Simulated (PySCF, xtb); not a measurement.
Ga(F)2(OH)(OH2) (F2GaH3O2), SMILES O.[Ga]([F])([OH])[F] (of its parts, which are bonded in the computed structure), neutral, multiplicity 1.

GFN2-xTB in xtb at its own geometry gives an orbital gap of 5.78 eV and a dipole moment of 4.73 D.

Geometry: PBE0-D3(BJ)/def2-SVP. The structure was generated by enumeration; whether it is a known compound was not checked. One conformer was computed; it need not be the lowest.

Task: What does PySCF with ωB97X/def2-TZVP give? (An estimate is asked for; the answer gives what the named calculation found.)

Result: gap 12.97 eV (levels -11.67 and 1.30 eV), dipole 3.85 D.
